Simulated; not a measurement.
Reactions of C$_{3}$H$_{8}$Si$_{2}$ (`C[SiH2]C1=C[SiH2]1`).

Isolated molecules relaxed with PBE0-D4/def2-TZVP; ΔE leaves out vibrations. CCSD(T)/CBS is the MP2 limit (def2-TZVPP, def2-QZVPP) plus CCSD(T) − MP2 in def2-TZVPP, frozen cores. This one scheme is used for every species. DFT in def2-TZVPP. B3LYP here is the variant with VWN-RPA as its local correlation; programs differ in this. For Br, Ga, Ge, Se outer-core shells are correlated without core-valence functions, which leaves a few kJ/mol of doubt a bond. Scalar relativity is left out up to krypton. Each species was taken in one conformer, which may not be the lowest.

```csv
reaction,B3LYP-D4 (kJ/mol),ωB97X-V (kJ/mol),PBE0-D4 (kJ/mol),CCSD/CBS(def2) (kJ/mol),CCSD(T)/CBS(def2) (kJ/mol)
`C[SiH2]C1=C[SiH2]1` + `C=C[NH][GeH3]` → `C[SiH2][NH][GeH3]` + `C=CC1=C[SiH2]1`,-70,-68,-66,-76,-75
`C[SiH2]C1=C[SiH2]1` + `[NH2][GeH3]` → `C[SiH2][NH][GeH3]` + `C1=C[SiH2]1`,-35,-38,-32,-40,-37
`C[SiH2]C1=C[SiH2]1` + dichlorosilane → `C[SiH2][SiH](Cl)Cl` + `C1=C[SiH2]1`,17,16,10,21,21
`C[SiH2]C1=C[SiH2]1` + CH₃OH → `CO[SiH2]C` + `C1=C[SiH2]1`,-70,-73,-62,-72,-69
`C[SiH2]C1=C[SiH2]1` + `C=C[Se]CC` → `C=C[Se][SiH2]C` + `CCC1=C[SiH2]1`,-53,-56,-60,-56,-54
`C[SiH2]C1=C[SiH2]1` + `CC(C)S` → `CSC(C)C` + `[SiH3]C1=C[SiH2]1`,49,49,51,52,51
`C[SiH2]C1=C[SiH2]1` + `OB(S)Cl` → `C[SiH2]B(O)Cl` + `SC1=C[SiH2]1`,120,122,116,128,127
`C[SiH2]C1=C[SiH2]1` + `[F][Ga]([F])[SH]` → `C[S][Ga]([F])[F]` + `[SiH3]C1=C[SiH2]1`,56,58,59,59,59
`C[SiH2]C1=C[SiH2]1` + HCl → `ClC1=C[SiH2]1` + `C[SiH3]`,67,68,67,77,76
`C[SiH2]C1=C[SiH2]1` + HBr → `C[SiH2]Br` + `C1=C[SiH2]1`,-73,-79,-76,-80,-77
```

Largest T1 diagnostic: 0.014, for `[F][Ga]([F])[SH]`.

Wall-clock times of runs on species here (2 to 15 atoms): PBE0-D4/def2-TZVPP single point (26 runs), 0.2 to 6 s each on 2 to 4 threads, plus one NVIDIA H100 GPU for 2 of the runs; PBE0-D4/def2-TZVP vibrational analysis (21 runs), 1.5 s to 4.4 min each on 2 to 4 threads. They ran on various AMD EPYC, Arm Neoverse and Intel Xeon processors (where recorded). Some hosts and some GPUs were shared, so the times are rough. The program was a development build.
